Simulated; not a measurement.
Values are calculated unless marked as measured or tabulated.
Task: The francium ion Fr30+, configuration [Kr] 4d10 4f11. Level of theory: Dirac Kohn-Sham, BLYP, spin-unpolarised, spherical densities, finite nucleus; open shells fill j = l - 1/2 first; Fermi nuclear charge, rms radius 5.6951 fm (a radial shooting solver on a logarithmic mesh with Libxc functionals). Some entries of the table are withheld. Estimate them.

orbital,occ.,eigenvalue (eV),<1/r> (bohr^-1)
1s1/2,2,-102059.8,111.3
2s1/2,2,-19417.64,27.83
2p1/2,2,-18739.68,27.80
2p3/2,4,-15827.90,21.37
3s1/2,2,-5476.219,10.20
3p1/2,2,-5166.302,10.11
3p3/2,4,-4502.828,8.421
3d3/2,4,-3998.392,(1)
3d5/2,6,-3859.812,(2)
4s1/2,2,-1975.972,4.443
4p1/2,2,(3),4.344
4p3/2,4,(4),3.772
4d3/2,4,-1436.448,3.610
4d5/2,6,-1402.307,3.488
4f5/2,6,-1111.532,3.252
4f7/2,5,-1102.477,3.208

Result: 
(1) 3d3/2 <1/r> (bohr^-1): 8.322
(2) 3d5/2 <1/r> (bohr^-1): 7.963
(3) 4p1/2 eigenvalue (eV): -1837.700
(4) 4p3/2 eigenvalue (eV): -1660.779

The calculation behind this took 0.16 s of wall time on one thread (processor not recorded).
